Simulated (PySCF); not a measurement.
Geometry (Å), X unknown:
```csv
atom,x,y,z
X1,-0.65,0.00,-0.68
N2,-0.97,-0.01,1.76
H3,-0.61,0.81,2.24
H4,-0.63,-0.84,2.24
H5,-1.98,0.00,1.86
F6,-0.47,0.01,-2.60
N7,1.80,-0.01,-0.90
H8,1.95,-0.10,-1.91
H9,2.29,-0.78,-0.45
H10,2.23,0.87,-0.61
F11,-2.58,0.01,-0.57
F12,-0.16,1.81,-0.17
F13,-0.18,-1.83,-0.20
```

Total charge 0, multiplicity 1, PBE0-D3(BJ)/def2-SVP geometry.

GIAO shieldings of the other atoms, PBE0, x2c-TZVPall-2c with free s on X and pcSseg-1 elsewhere, two-component X2C with screened spin–orbit coupling, gas phase (PySCF).

| atoms | spin-free (ppm) | with spin–orbit (ppm) |
| --- | --- | --- |
| F6/F11 | 30.9 | 31.0 |
| F12/F13 | 54.6 | 55.3 |
| N2/N7 | 234.4 | 233.8 |
| H3/H4/H5/H8/H9/H10 | 29.78 | 29.80 |

The difference holds spin–orbit coupling and the nuclei's own spin-dependent field terms, which count from fluorine on.

Task: What is X, and roughly what is its own shielding with spin–orbit coupling?

Result: X is zirconium (Zr); σ = 2254 ppm at X1. The compound is cis-Zr(NH3)2F4 (SMILES [NH3]->[Zr](<-[NH3])([F])([F])([F])[F]).

Time and hardware: of two timed runs behind this (inputs of 13 atoms), the shorter took 65 s of wall time and the longer 3.7 min, on one thread of Arm Neoverse V1. The hosts were shared, so the times are rough.
